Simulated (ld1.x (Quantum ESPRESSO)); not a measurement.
## Transferability test, PAW potential for Al (Z = 13)

aluminium, PAW, made with ld1.x (Quantum ESPRESSO) 7.5 (PBE, scalar-relativistic). Core [Ne], reference 3s2 3p1. Waves: 3s (bound): rcut 1.58, rcutus 2.10 bohr; 3s channel at 0.7 Ry: rcut 1.58, rcutus 2.10 bohr; 3p (bound): rcut 1.92, rcutus 2.22 bohr; 3p channel at 1.65 Ry: rcut 1.92, rcutus 2.22 bohr; 3d channel at 0.35 Ry: rcut 1.82, rcutus 1.98 bohr; 3d channel at 2.55 Ry: rcut 1.82, rcutus 1.98 bohr. Local part: all-electron potential smoothed inside 1.70 bohr (lloc = -1). Core correction: a·sin(br)/r model core, default radius (ld1.x builds one for every PAW set, though the input has nlcc=.false.). Augmentation charge: PSQ, inside the norm-conserving radii.

Energies are relative to the spin-unpolarised reference configuration 3s2 3p1; without spin polarisation the order of configurations can differ from experiment.

```json
{"valence configuration": "3s2 3p0", "charge": "+1", "ΔE all-electron (eV)": "5.761", "error AE − PS (meV)": "+1.0"}
{"valence configuration": "3s1 3p0", "charge": "+2", "ΔE all-electron (eV)": "24.987", "error AE − PS (meV)": "-12"}
{"valence configuration": "3s2 3p0.5", "charge": "+0.5", "ΔE all-electron (eV)": "2.086", "error AE − PS (meV)": "+0.5"}
{"valence configuration": "3s1 3p2", "charge": "0", "ΔE all-electron (eV)": "5.139", "error AE − PS (meV)": "-0.5"}
{"valence configuration": "3s1 3p1", "charge": "+1", "ΔE all-electron (eV)": "11.571", "error AE − PS (meV)": "-0.4"}
{"valence configuration": "3s0 3p3", "charge": "0", "ΔE all-electron (eV)": "10.451", "error AE − PS (meV)": "-3.0"}
{"valence configuration": "3s2 3p1.3", "charge": "-0.3", "ΔE all-electron (eV)": "-0.575", "error AE − PS (meV)": "-0.2"}
```

Levels in the configuration 3s1 3p2:

```json
{"level": "3s", "all-electron (eV)": "-8.574", "pseudo (eV)": "-8.575"}
{"level": "3p", "all-electron (eV)": "-3.343", "pseudo (eV)": "-3.343"}
```

The run behind this needed 3.5 s of wall time on one thread (processor not recorded).
